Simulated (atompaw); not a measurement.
## Te (Z = 52): PAW (atompaw) pseudisation with PBE, scalar-relativistic reference atom.

atompaw 4.2.0.5 input, output lines left out:

```
Te 52
GGA-PBE scalarrelativistic loggrid 1500 logderivrange -5 5 251
5 5 4 0 0 0
5 1 4
0 0 0
c
c
c
c
v
c
c
c
v
c
v
2
1.90 1.75 1.25 1.20
y
3.55
n
y
0.15
n
y
-2.15
n
custom rrkj vanderbiltortho gaussian
3 0 ultrasoft
1.90
1.90
1.90
1.90
1.90
1.90
```

All-electron outer shells of the reference configuration (PBE, scalar-relativistic, ld1.x):

```
shell  level (eV)  outermost node (bohr)  outermost maximum (bohr)
   4s     -164.39                   0.38                      0.70
   4p     -114.41                   0.38                      0.74
   4d      -41.65                   0.36                      0.81
   5s      -15.11                   0.91                      1.80
   5p       -5.95                   1.00                      2.17
```

Does this generation succeed?

No. atompaw 4.2.0.5 stopped with "atompaw: The overlap operator has at least one negative eigenvalue!": the overlap operator built from these waves and projectors is not positive definite.

Cost: the atompaw run behind this lasted 7 s of wall time on one thread (processor not recorded).
